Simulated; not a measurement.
Results of a calculation; reference values are marked as such.
Species: Fm LXV. Configuration: [Kr] (the NIST ground configuration). Code: a radial shooting solver on a logarithmic mesh with Libxc functionals. Model: Dirac Kohn-Sham, BLYP, spin-unpolarised, spherical densities, point nucleus.

Normalised radial functions P(r) = r R(r) (large component), r in bohr:

r,4s1/2,4d3/2
0.001452,0.5213,0.0007
0.001637,0.5513,0.0009
0.001845,0.5810,0.0012
0.002081,0.6097,0.0015
0.002346,0.6366,0.0020
0.002624,0.6595,0.0026
0.002958,0.6806,0.0033
0.003336,0.6969,0.0044
0.003761,0.7070,0.0057
0.00424,0.7092,0.0075
0.004743,0.7027,0.0097
0.005348,0.6846,0.0128
0.006029,0.6530,0.0169
0.006798,0.6056,0.0222
0.007665,0.5407,0.0293
0.008573,0.4625,0.0380
0.009666,0.3588,0.0500
0.0109,0.2340,0.0656
0.01229,0.0887,0.0860
0.01385,-0.0749,0.1124
0.0155,-0.2403,0.1437
0.01747,-0.4252,0.1860
0.0197,-0.6087,0.2392
0.02221,-0.7785,0.3054
0.02504,-0.9198,0.3864
0.02824,-1.0150,0.4837
0.03158,-1.0464,0.5898
0.03561,-1.0022,0.7195
0.04015,-0.8645,0.8629
0.04527,-0.6274,1.0147
0.05104,-0.2966,1.1655
0.05709,0.0788,1.2935
0.06437,0.5174,1.3999
0.07258,0.9411,1.4531
0.08183,1.2838,1.4289
0.09226,1.4754,1.3038
0.1032,1.4644,1.0800
0.1164,1.2150,0.7188
0.1312,0.7228,0.2414
0.1479,0.0391,-0.3213
0.1668,-0.7374,-0.9165
0.1865,-1.4314,-1.4390
0.2103,-2.0166,-1.8911
0.2371,-2.3382,-2.1659
0.2674,-2.3541,-2.2231
0.3015,-2.0963,-2.0641
0.3399,-1.6593,-1.7354
0.3802,-1.1975,-1.3453
0.4286,-0.7477,-0.9214
0.4833,-0.4079,-0.5605
0.5449,-0.1922,-0.2996
0.6144,-0.0772,-0.1391
0.6872,-0.0282,-0.0592
0.7748,-0.0079,-0.0200
0.8736,-0.0018,-0.0055

4s1/2: eigenvalue -5221.8 eV, 3 radial nodes at r = 0.0131, 0.0558, 0.149 bohr, <r> = 0.255 bohr, 90 % of the charge inside 0.363 bohr. 4d3/2 (empty): eigenvalue -4296.4 eV, 1 radial node at r = 0.138 bohr, <r> = 0.264 bohr, 90 % of the charge inside 0.384 bohr.

Time and hardware: the run behind this took 0.1 s of wall time on one thread of AMD EPYC 7R43. The host was shared, so the time is rough.
